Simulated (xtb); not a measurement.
Level of theory: GFN2-xTB run with xtb 6.7.1.

```
xtb start.xyz --ohess tight --gfn 2 --chrg 0 --uhf 0 --iterations 400

# start.xyz
5

Cl    -1.217878    -1.437670    -0.627415
Si    -0.000398    -0.002780     0.155116
Cl    -0.643350     1.790852    -0.568082
Cl     1.865832    -0.321015    -0.599491
H     -0.004206    -0.029388     1.639873
```

Output:

```
[...]

 iter      E             dE          RMSdq      gap      omega  full diag
   1    -16.0526807 -0.160527E+02  0.398E-05    6.66       0.0  T
   2    -16.0526807 -0.685674E-12  0.314E-05    6.66    1424.2  T
   3    -16.0526807 -0.724754E-12  0.194E-05    6.66    2309.1  T

   *** convergence criteria satisfied after 3 iterations ***

         #    Occupation            Energy/Eh            Energy/eV
      -------------------------------------------------------------
         1        2.0000           -1.0912348             -29.6940
       ...           ...                  ...                  ...
         7        2.0000           -0.4981514             -13.5554
         8        2.0000           -0.4621737             -12.5764
         9        2.0000           -0.4621737             -12.5764
        10        2.0000           -0.4523524             -12.3091
        11        2.0000           -0.4523523             -12.3091
        12        2.0000           -0.4496503             -12.2356
        13        2.0000           -0.4488212             -12.2130 (HOMO)
        14                         -0.2039098              -5.5487 (LUMO)
        15                         -0.2039097              -5.5487
        16                         -0.1842259              -5.0130
        17                         -0.0849451              -2.3115
        18                         -0.0485959              -1.3224
       ...                                ...                  ...
        37                          0.7472532              20.3338
      -------------------------------------------------------------
                  HL-Gap            0.2449114 Eh            6.6644 eV
             Fermi-level           -0.3263655 Eh           -8.8809 eV


         :::::::::::::::::::::::::::::::::::::::::::::::::::::
         ::                     SUMMARY                     ::
         :::::::::::::::::::::::::::::::::::::::::::::::::::::
         :: total energy             -16.020564744874 Eh    ::
         :: gradient norm              0.000029197317 Eh/a0 ::
         :: HOMO-LUMO gap              6.664378057745 eV    ::
         ::.................................................::
         :: SCC energy               -16.052679376401 Eh    ::
         :: -> isotropic ES            0.027555935901 Eh    ::
         :: -> anisotropic ES          0.000116975570 Eh    ::
         :: -> anisotropic XC          0.000381523329 Eh    ::
         :: -> dispersion             -0.004831202182 Eh    ::
         :: repulsion energy           0.032114631527 Eh    ::
         :: add. restraining           0.000000000000 Eh    ::
         :: total charge              -0.000000000000 e     ::
         :::::::::::::::::::::::::::::::::::::::::::::::::::::

           -------------------------------------------------
          |                Numerical Hessian                |
           -------------------------------------------------
step length          :   0.00500
SCC accuracy         :   0.30000
Hessian scale factor :   1.00000
frozen atoms in %    :   0.00000    0
RMS gradient         :   0.00003
estimated CPU  time      0.00 min
estimated wall time      0.00 min

writing file <hessian>.

 projected vibrational frequencies (cm⁻¹)
eigval :       -0.00    -0.00    -0.00    -0.00     0.00     0.00
eigval :      138.28   138.29   204.66   439.10   522.05   522.21
eigval :      633.93   633.95  2325.88
           -------------------------------------------------
          |                Property Printout                |
           -------------------------------------------------

    * Orbital Energies and Occupations

         #    Occupation            Energy/Eh            Energy/eV
      -------------------------------------------------------------
         1        2.0000           -1.0912348             -29.6940
         2        2.0000           -1.0675996             -29.0509
         3        2.0000           -1.0675996             -29.0509
         4        2.0000           -0.7057080             -19.2033
         5        2.0000           -0.4994245             -13.5900
         6        2.0000           -0.4981514             -13.5554
         7        2.0000           -0.4981514             -13.5554
         8        2.0000           -0.4621737             -12.5764
         9        2.0000           -0.4621736             -12.5764
        10        2.0000           -0.4523523             -12.3091
        11        2.0000           -0.4523523             -12.3091
        12        2.0000           -0.4496503             -12.2356
        13        2.0000           -0.4488211             -12.2130 (HOMO)
        14                         -0.2039098              -5.5487 (LUMO)
        15                         -0.2039097              -5.5487
        16                         -0.1842259              -5.0130
        17                         -0.0849451              -2.3115
        18                         -0.0485959              -1.3224
        19                         -0.0485959              -1.3224
        20                         -0.0077800              -0.2117
        21                         -0.0077800              -0.2117
        22                         -0.0034616              -0.0942
        23                         -0.0022436              -0.0611
        24                         -0.0021927              -0.0597
       ...                                ...                  ...
        37                          0.7472532              20.3338
      -------------------------------------------------------------
                  HL-Gap            0.2449114 Eh            6.6644 eV
             Fermi-level           -0.3263655 Eh           -8.8809 eV

     #   Z          covCN         q      C6AA      α(0)
     1  17 Cl       0.814    -0.175   104.546    15.642
     2  14 Si       3.335     0.533   113.576    21.377
     3  17 Cl       0.814    -0.175   104.546    15.642
     4  17 Cl       0.814    -0.175   104.546    15.642
     5   1 H        0.922    -0.008     3.201     2.798

 Mol. C6AA /au·bohr⁶  :       1836.632991
 Mol. C8AA /au·bohr⁸  :      85508.130662
 Mol. α(0) /au        :         71.099732

Wiberg/Mayer (AO) data.
largest (>0.10) Wiberg bond orders for each atom

 ---------------------------------------------------------------------------
     #   Z sym  total        # sym  WBO       # sym  WBO       # sym  WBO
 ---------------------------------------------------------------------------
     1  17 Cl   1.297 --     2 Si   1.145
     2  14 Si   4.300 --     1 Cl   1.145     3 Cl   1.145     4 Cl   1.145
                             5 H    0.864
     3  17 Cl   1.297 --     2 Si   1.145
     4  17 Cl   1.297 --     2 Si   1.145
     5   1 H    1.000 --     2 Si   0.864
 ---------------------------------------------------------------------------

Topologies differ in total number of bonds
Writing topology from bond orders to xtbtopo.mol

molecular dipole:
                 x           y           z       tot (Debye)
 q only:       -0.002      -0.011       0.639
   full:       -0.001      -0.009       0.486       1.235
molecular quadrupole (traceless):
                xx          xy          yy          xz          yz          zz
 q only:       -1.373       0.000      -1.372      -0.011      -0.074       2.745
  q+dip:       -1.938       0.000      -1.936      -0.015      -0.104       3.874
   full:       -1.500       0.000      -1.499      -0.012      -0.081       2.999

           -------------------------------------------------
          |                Geometry Summary                 |
           -------------------------------------------------

      molecular mass/u    :      135.4522522
   center of mass at/Å    :        0.0010312       0.0072125      -0.4025107
  moments of inertia/u·Å² :        0.2050794E+03   0.2050795E+03   0.3826567E+03
rotational constants/cm⁻¹ :        0.8220052E-01   0.8220046E-01   0.4405420E-01

 * 4 selected distances

     #   Z          #   Z                                           value/Å
     1  17 Cl       2  14 Si                                      2.0101491 (max)
     2  14 Si       3  17 Cl                                      2.0101491
     2  14 Si       4  17 Cl                                      2.0101491
     2  14 Si       5   1 H                                       1.4505455 (min)

 * 2 distinct bonds (by element types)

   Z      Z             #   av. dist./Å        max./Å        min./Å
   1 H   14 Si          1     1.4505455     1.4505455     1.4505455
  14 Si  17 Cl          3     2.0101491     2.0101491     2.0101491

           -------------------------------------------------
          |               Frequency Printout                |
           -------------------------------------------------
 projected vibrational frequencies (cm⁻¹)
eigval :       -0.00    -0.00    -0.00    -0.00     0.00     0.00
eigval :      138.28   138.29   204.66   439.10   522.05   522.21
eigval :      633.93   633.95  2325.88
 reduced masses (amu)
   1: 34.12   2: 34.26   3: 34.03   4: 34.30   5: 34.34   6: 34.48   7: 34.27   8: 34.27
   9: 31.77  10: 32.71  11: 30.69  12: 30.69  13:  2.29  14:  2.29  15:  1.85
 IR intensities (km·mol⁻¹)
   1:  0.00   2:  0.25   3:  0.02   4:  0.20   5:  0.04   6:  0.21   7:  5.28   8:  5.48
   9: 14.07  10: 17.47  11: 53.79  12: 53.93  13:263.64  14:263.62  15: 99.63
 Raman intensities (Ä⁴*amu⁻¹)
   1:  0.00   2:  0.00   3:  0.00   4:  0.00   5:  0.00   6:  0.00   7:  0.00   8:  0.00
Molecule has the following symmetry elements: (C3) 3*(sigma)
It seems to be the C3v point group
   9:  0.00  10:  0.00  11:  0.00  12:  0.00  13:  0.00  14:  0.00  15:  0.00
 output can be read by thermo (or use thermo option).
 writing <g98.out> molden fake output.
 recommended (thermochemical) frequency scaling factor: 1.0
           -------------------------------------------------
          |             Thermodynamic Functions             |
           -------------------------------------------------

c3v symmetry found (for desy threshold:  0.10E+00) used in thermo

          ...................................................
          :                      SETUP                      :
          :.................................................:
          :  # frequencies                           9      :
          :  # imaginary freq.                       0      :
          :  linear?                             false      :
          :  only rotor calc.                    false      :
          :  symmetry                              c3v      :
          :  rotational number                       3      :
          :  scaling factor                  1.0000000      :
          :  rotor cutoff                   50.0000000 cm⁻¹ :
          :  imag. cutoff                  -20.0000000 cm⁻¹ :
          :.................................................:

    mode    ω/cm⁻¹     T·S(HO)/kcal·mol⁻¹    T·S(FR)/kcal·mol⁻¹   T·S(vib)
   ------------------------------------------------------------------------
       1    138.28    -0.84301 ( 98.32%)    -0.75505 (  1.68%)    -0.84154
       2    138.29    -0.84298 ( 98.32%)    -0.75503 (  1.68%)    -0.84150
       3    204.66    -0.62338 ( 99.65%)    -0.63896 (  0.35%)    -0.62343
   ------------------------------------------------------------------------

   temp. (K)  partition function   enthalpy   heat capacity  entropy
                                   cal/mol     cal/K/mol   cal/K/mol   J/K/mol
 298.15  VIB   9.95                 1791.967     11.341     10.566
         ROT  0.102E+06              888.752      2.981     25.902
         INT  0.102E+07             2680.719     14.322     36.468
         TR   0.153E+28             1481.254      4.968     40.604
         TOT                        4161.9728    19.2905    77.0724   322.4711

       T/K    H(0)-H(T)+PV         H(T)/Eh          T*S/Eh         G(T)/Eh
   ------------------------------------------------------------------------
    298.15    0.663253E-02    0.192954E-01    0.366196E-01   -0.173242E-01
   ------------------------------------------------------------------------

         :::::::::::::::::::::::::::::::::::::::::::::::::::::
         ::                  THERMODYNAMIC                  ::
         :::::::::::::::::::::::::::::::::::::::::::::::::::::
         :: total free energy         -16.037888964337 Eh   ::
         ::.................................................::
         :: total energy              -16.020564744874 Eh   ::
         :: zero point energy           0.012662860969 Eh   ::
         :: G(RRHO) w/o ZPVE           -0.029987080432 Eh   ::
         :: G(RRHO) contrib.           -0.017324219463 Eh   ::
         :::::::::::::::::::::::::::::::::::::::::::::::::::::

optimized geometry written to: xtbopt.xyz

           -------------------------------------------------
          | TOTAL ENERGY              -16.020564744874 Eh   |
          | TOTAL ENTHALPY            -16.001269358093 Eh   |
          | TOTAL FREE ENERGY         -16.037888964337 Eh   |
          | GRADIENT NORM               0.000029187872 Eh/α |
          | HOMO-LUMO GAP               6.664377219589 eV   |
           -------------------------------------------------

------------------------------------------------------------------------
```

Cost: roughly 0.25 core-seconds.
